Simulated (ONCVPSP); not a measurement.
**Transferability test, ONCV potential for Ag**

| Property | Result |
| --- | --- |
| Element | Ag (Z = 47) |
| Generator | ONCVPSP 4.0.1 |
| Type | optimised norm-conserving Vanderbilt (ONCV) |
| Functional | PBE |
| Relativity | scalar-relativistic |
| Frozen core | [Ar] 3d10 |
| Valence charge | 19 |
| Reference configuration | 4s2 4p6 4d10 5s0.5 5p0.5 |
| Partial waves | 4s+5s: rc 1.80 bohr, ncon 4, nbas 8, qcut 6.3 1/bohr, 2 projectors; 4p+5p: rc 1.50 bohr, ncon 5, nbas 9, qcut 7.2 1/bohr, 2 projectors; 4d: rc 1.50 bohr, ncon 4, nbas 9, qcut 12.3 1/bohr, local |
| Local potential | the d channel |
| Core correction | none |

Energies are relative to the spin-unpolarised reference configuration 4s2 4p6 4d10 5s0.5 5p0.5; without spin polarisation the order of configurations can differ from experiment. Not all tests gave a result: 1 of 4 tests not solved or not reliable.

```
valence configuration  charge  ΔE all-electron (eV)  error AE − PS (meV)
 4s2 4p6 4d10 5s1 5p0       0                -1.880                 +0.3
 4s2 4p6 4d10 5s0 5p0      +1                 5.878                 -1.3
 4s1 4p6 4d10 5s1 5p0      +1               100.173                 -411
```

Levels in the configuration 4s1 4p6 4d10 5s1 5p0:

```json
{"level": "4s", "all-electron (eV)": "-109.602", "pseudo (eV)": "-110.344"}
{"level": "4p", "all-electron (eV)": "-72.764", "pseudo (eV)": "-73.031"}
{"level": "4d", "all-electron (eV)": "-20.288", "pseudo (eV)": "-20.294"}
{"level": "5s", "all-electron (eV)": "-12.866", "pseudo (eV)": "-12.882"}
```

Cost: the ONCVPSP run behind this needed 3.3 s of wall time on one thread (processor not recorded).
